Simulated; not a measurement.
Input (CCSD(T)/cc-pVTZ):

Input:
```yaml
crystal:
  periodic: [false, false, false]
  atoms:
    - {symbol: C, position_ang: [1.06085905, -0.42805695, 0.10006768]}
    - {symbol: N, position_ang: [0.05980472, 0.40121170, 0.30230693]}
    - {symbol: C, position_ang: [-1.09733299, 0.18336432, -0.28443987]}
    - {symbol: H, position_ang: [2.00738854, -0.23630265, 0.58947749]}
    - {symbol: H, position_ang: [0.97173244, -1.30615331, -0.54587194]}
    - {symbol: H, position_ang: [-1.26660063, -0.67202789, -0.94465758]}
    - {symbol: H, position_ang: [-1.91230969, 0.87415778, -0.10886333]}
basis:
  gaussian:
    orbitals: cc-pVTZ
magnetization: {spin_polarized: true, initial_magnetization: 1}
correlation: {method: ccsd_t, electrons: outside_noble_gas}
```

Output:

```
Functional definition: HF
integrals: 0.53 GiB planned
834 factors; integrals over basis functions are off by at most 1.4e-3 eV
mean field: 0.37 GiB planned
mean field evaluation 1: about -3603.3037 eV, gradient 1.8e1 eV
mean field evaluation 2: about -3603.3072 eV, gradient 1.8e1 eV
mean field evaluation 4: about -3605.3671 eV, gradient 3.7e0 eV
mean field evaluation 8: about -3605.6651 eV, gradient 8.2e-2 eV
mean field evaluation 16: about -3605.3641 eV, gradient 3.7e0 eV
mean field evaluation 32: about -3600.4476 eV, gradient 1.3e-3 eV
mean field -3605.66505000 eV, -132.5057465800 hartree, gradient 6.8e-7 eV, S^2 0.963342; 0 other end points of the search recorded, 0 dependent functions left out
3 core orbitals not correlated
reference -3605.66505000 eV, -132.5057465800 hartree; 9, 8 occupied and 134, 135 virtual orbitals, 834 factors
second order -13.23360251 eV of doubles, -0.00000000 eV of singles
coupled cluster: 1.12 GiB planned
cycle   1  -13.69089748 eV  change   -4.6e-1 eV  update   9.4e-2
cycle   2  -14.14335148 eV  change   -4.5e-1 eV  update   3.9e-2
cycle   3  -14.29665429 eV  change   -1.5e-1 eV  update   2.8e-2
cycle   4  -14.30754222 eV  change   -1.1e-2 eV  update   1.2e-2
cycle   5  -14.31027277 eV  change   -2.7e-3 eV  update   3.6e-3
cycle   6  -14.31236938 eV  change   -2.1e-3 eV  update   1.3e-3
cycle   7  -14.31227187 eV  change    9.8e-5 eV  update   3.9e-4
cycle   8  -14.31244167 eV  change   -1.7e-4 eV  update   1.4e-4
cycle   9  -14.31246885 eV  change   -2.7e-5 eV  update   4.0e-5
cycle  10  -14.31245199 eV  change    1.7e-5 eV  update   1.3e-5
coupled cluster: 1.12 GiB planned
perturbative correction -0.61599959 eV, -0.0226375672 hartree
Total energy: -3620.59350157 eV, -133.0543570565 hartree
```

It need not be the lowest isomer of its formula.

The determinant is spin-contaminated: <S^2> is 0.96 against 0.75 for a pure state.
